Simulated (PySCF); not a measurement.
The aim was a calculation of Cl$_{3}$Se, charge +1, singlet, at a GFN2-xTB geometry with HF/6-31G** (PySCF).

Input for PySCF:
```python
from pyscf import gto, scf

mol = gto.Mole()
mol.atom = '''
Se   -0.17104784    0.20735202    0.48711478
Se   -0.17104784    0.20735202    0.48711478
Cl   -1.49710513   -1.14549165   -0.46172271
Cl    0.20006690    1.62349849   -1.04445615
Cl    1.63913392   -0.89271087    0.53194930
'''
mol.basis = '6-31g**'
mol.charge = 1
mol.verbose = 4
mol.build()

mf = scf.RHF(mol)
mf.kernel()
mf.analyze()
```

It wrote (shortened):

```
PySCF version 2.14.0

[INPUT] verbose = 4
[INPUT] num. atoms = 5
[INPUT] num. electrons = 118
[INPUT] charge = 1
[INPUT] spin (= nelec alpha-beta = 2S) = 0
[INPUT] symmetry False subgroup None
[INPUT] Mole.unit = angstrom
[INPUT] Symbol           X                Y                Z      unit          X                Y                Z       unit  Magmom
[INPUT]  1 Se    -0.171047840000   0.207352020000   0.487114780000 AA   -0.323233571798   0.391838529175   0.920513525428 Bohr   0.0
[INPUT]  2 Se    -0.171047840000   0.207352020000   0.487114780000 AA   -0.323233571798   0.391838529175   0.920513525428 Bohr   0.0
[INPUT]  3 Cl    -1.497105130000  -1.145491650000  -0.461722710000 AA   -2.829118675381  -2.164665496476  -0.872529467392 Bohr   0.0
[INPUT]  4 Cl     0.200066900000   1.623498490000  -1.044456150000 AA    0.378071647591   3.067967509745  -1.973736072618 Bohr   0.0
[INPUT]  5 Cl     1.639133920000  -0.892710870000   0.531949300000 AA    3.097514190285  -1.686979052722   1.005238489154 Bohr   0.0

WARN: Atoms [0 1] have the same coordinates

WARN: Atoms [1 0] have the same coordinates

Traceback (most recent call last):
  File "input.py", line 14, in <module>
  File "site-packages/pyscf/gto/mole.py", line 2624, in build
  File "site-packages/pyscf/gto/mole.py", line 2854, in dump_input
  File "site-packages/pyscf/gto/mole.py", line 2440, in enuc
  File "site-packages/pyscf/gto/mole.py", line 1545, in classical_coulomb_energy
RuntimeError: Ill geometry
```

Find the mistake and give the fix.

The line of atom 1 was pasted twice. The program stops before any SCF cycle: `RuntimeError: Ill geometry`. Mend: delete the second copy.
```diff
 mol.atom = '''
-Se   -0.17104784    0.20735202    0.48711478
```
The mended run converges to -3777.63244 Eh.
